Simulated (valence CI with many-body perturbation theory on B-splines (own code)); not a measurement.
## Sensitivity of CI+MBPT for Rg XLI

Computed by configuration interaction combined with many-body perturbation theory (CI+MBPT): three valence electrons over a frozen Dirac-Fock core [Xe] 4f14, a basis of 6 s, 6 p, 5 d, 5 f, 1 g functions for each j, with the one-electron correlation potential Σ1, the two-electron term Σ2, the three-electron term Σ3, Breit, model QED; selected CI, second order for the rest, scaled by the run's own slope (own B-spline code, finite nucleus).

The last digits are not significant, and no measured levels were compared; by estimate large intervals hold to a few tenths of a per cent, small ones and those within an open d or f shell to about a per cent. Only levels of the ground parity were solved; by the run's estimate the other parity begins above the list, which can be wrong where configurations are misplaced. The start configuration was taken from a lighter ion of the sequence.

The reference run has the lowest level (5d3/2^3) J=3/2 and an ionisation energy of 1474.06 eV. Its largest variational space holds 2259 state functions.

Levels are named by their leading jj configuration (3d3/2^4 stands for four electrons in 3d with j = 3/2), which in mixed levels can hold well under half, so a name can repeat and another be missing. Letters in brackets count levels of one name in rising energy.

Changed runs:
A. factor on the speed of light 1 → 100; QED terms on → off
B. size limit of the variational space 10000 → 1500; second order for the rest on → off
C. Breit term on → off
D. box radius (bohr) 4.5963 → 0.51 (bad on purpose)

Excitation energies of the reference run in cm⁻¹, and shifts in cm⁻¹:

```csv
Level,Reference,B,C
(5d3/2^2 5d5/2) J=5/2 [a],287299,+1.9,+4209
(5d3/2^2 5d5/2) J=3/2,300664,+0.7,+4089
(5d3/2^2 5d5/2) J=1/2,315222,-2.2,+4153
(5d3/2^2 5d5/2) J=9/2,315331,-2.0,+4670
(5d3/2^2 5d5/2) J=7/2,315803,+2.5,+4527
(5d3/2^2 5d5/2) J=5/2 [b],376412,+7.5,+4164
(5d3/2 5d5/2^2) J=7/2 [a],597683,-0.1,+8434
(5d3/2 5d5/2^2) J=9/2,612148,-2.2,+8734
(5d3/2 5d5/2^2) J=3/2 [a],621652,+0.1,+8193
(5d3/2 5d5/2^2) J=1/2,629420,-2.0,+8265
(5d3/2 5d5/2^2) J=5/2 [a],630116,+4.4,+8254
(5d3/2 5d5/2^2) J=11/2,636787,-1.9,+8982
Ionisation energy (eV),1474.06,-0.00035,+1.32
```

Run A ends with another lowest level, (5d3/2^2 5d5/2) J=3/2, and an ionisation energy of 1452.23 eV.

Run D: It gave no result. The program said: "index 1 is out of bounds for axis 0 with size 1".

Cost: 4 timed runs behind this (1 unconverged or failed) lasted 0.4 to 46 s of wall time each, on one thread of Arm Neoverse V2. The hosts were shared with other jobs, which can slow a run.
